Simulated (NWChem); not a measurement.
|  | SMILES | formula | geometry optimised at |
|---|---|---|---|
| A | [HfH3][Br] | HfH3Br | PBE-D3(BJ)/def2-SVP |
| B | [CH3][Al]([NH2])[Cl] | CH5AlClN | PBE-D3(BJ)/def2-SVP |
| C | [Br][Mg][OH] | MgHOBr | PBE0/def2-SVP |
| D | [Be]([Cl])[CH3] | CH3BeCl | B3LYP/6-31G* (spherical d) |

Question: Rank by dipole moment, lowest first, as NWChem gives it at B3LYP/def2-TZVP; def2 core potentials past Kr. Flexible species stand in one conformer each, which need not be the lowest.

Answer: A (0.38 D), D (1.07 D), C (2.03 D), B (2.37 D)
